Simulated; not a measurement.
Cost and result for the atomization energy of C3H5FZn, SMILES `C/C(F)=[CH]\[ZnH]` (10 atoms, 9 bonds).

Cartesian coordinates in Å:
```
C -0.832 -0.876 -0.619
C 0.405 -0.064 -0.736
F 0.963 -0.251 -1.958
C 0.980 0.752 0.138
Zn 0.297 1.103 1.892
H -1.302 -0.747 0.356
H -1.548 -0.591 -1.395
H -0.605 -1.937 -0.761
H 1.894 1.225 -0.217
H -0.252 1.386 3.300
```

The species carries charge 0 and has multiplicity 1. For Zn the d shell is correlated and the shells below it are frozen. Scalar relativity is left out up to krypton. The geometry is a stationary point of PBE0-D4/def2-TZVP. Program: an electronic-structure code. All runs use 4 threads of an Arm Neoverse V1 on a shared host. Times are those of one run each, without the atoms' runs, and a repeat can differ threefold. Electronic energies, without spin–orbit coupling; frozen cores. CCSD(T)/CBS adds CCSD(T) − MP2 in def2-TZVPP to the MP2 limit, and its time is that of the two runs behind it. T1 = 0.014. With those shells the extrapolation isn't a true limit. B3LYP takes the VWN-RPA correlation (the form of Gaussian; ORCA's B3LYP/G).

CCSD(T)/CBS is a level of theory with its own doubt, some kJ/mol a heavy atom from the limit and from the frozen cores, so smaller differences don't rank the functionals.

```
                             level  functions  wall time  atomization (kcal/mol)  difference from CCSD(T)/CBS  per bond
   PBE-D4/def2-TZVPP (with forces)        258      3.1 s                   890.9                         27.4       3.0
                PBE0-D4/def2-TZVPP        258      4.1 s                   873.4                          9.9       1.1
r2SCAN-D4/def2-TZVPP (with forces)        258      6.5 s                   874.4                         10.9       1.2
 B3LYP-D4/def2-TZVPP (with forces)        258      6.5 s                   863.0                         -0.5      -0.1
                 B2PLYP/def2-TZVPP        258      7.5 s                   856.7                         -6.8      -0.8
                ωB97X-V/def2-TZVPP        258       10 s                   869.5                          6.0       0.7
  ωB97M-V/def2-TZVPP (with forces)        258       15 s                   869.0                          5.5       0.6
                    MP2/def2-QZVPP        478       28 s                   875.7                         12.2       1.3
                CCSD(T)/def2-TZVPP        258    4.8 min                   844.3                        -19.2      -2.1
                 CCSD(T)/CBS(def2)          –    5.2 min                   863.5                          0.0       0.0
```

From PBE to PBE0 (25 % exact exchange), in def2-TZVPP and without D4, the atomization energy moves by −16.8 kcal/mol: exact exchange takes away binding that semilocal exchange gives to molecules. The D4 term adds +7.1 kcal/mol with B3LYP and +3.7 kcal/mol with PBE0; it sums over pairs of atoms, weighted by their polarisabilities, and B3LYP, whose exchange is more repulsive, gets the larger term. In def2-TZVPP, CCSD(T) changes the Hartree–Fock value by +214.2 kcal/mol (the triples alone add +14.5 kcal/mol) and MP2 changes it by +234.1 kcal/mol; breaking electron pairs costs correlation energy, which Hartree–Fock lacks.
